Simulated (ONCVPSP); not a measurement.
## Building the ONCV potential for iodine (LDA (Perdew-Wang 92), scalar-relativistic).

| Item | Value |
| --- | --- |
| Element | iodine (I) |
| Generator | ONCVPSP 4.0.1 |
| Type | optimised norm-conserving Vanderbilt (ONCV) |
| Functional | LDA (Perdew-Wang 92) |
| Relativity | scalar-relativistic |
| Frozen core | [Kr] |
| Valence charge | 17 |
| Reference configuration | 4d10 5s1.5 5p5.5 |
| Partial waves | 5s: rc 1.30 bohr, ncon 4, nbas 9, qcut 6.1 1/bohr, 2 projectors, debl 2.6 Ha; 5p: rc 1.50 bohr, ncon 4, nbas 8, qcut 5.7 1/bohr, 2 projectors, debl 0.3 Ha; 4d: rc 1.50 bohr, ncon 4, nbas 9, qcut 10.5 1/bohr, 3 projectors, debl 3.7 Ha |
| Local potential | polynomial inside 1.15 bohr (lpopt 5, dvloc0 2 Ha) |
| Core correction | none |

All-electron outer shells of the reference configuration (LDA (PZ), scalar-relativistic, ld1.x):

```
shell  level (eV)  outermost node (bohr)  outermost maximum (bohr)
   4s     -180.84                   0.37                      0.68
   4p     -128.01                   0.37                      0.72
   4d      -50.98                   0.35                      0.78
   5s      -18.02                   0.88                      1.70
   5p       -7.51                   0.96                      2.00
```

Question: Is a potential produced?

Answer: No. ONCVPSP 4.0.1 stopped with "optimize: ERROR ps0norm > uunorm, code will stop": the continuity conditions at rc already need more norm inside rc than the all-electron wave has, so norm conservation cannot be met. It happened in the s channel.

Timing: the ONCVPSP run behind this lasted 0.33 s of wall time on one thread (processor not recorded). The command was `oncvpsp.x < I.dat > I.out`.
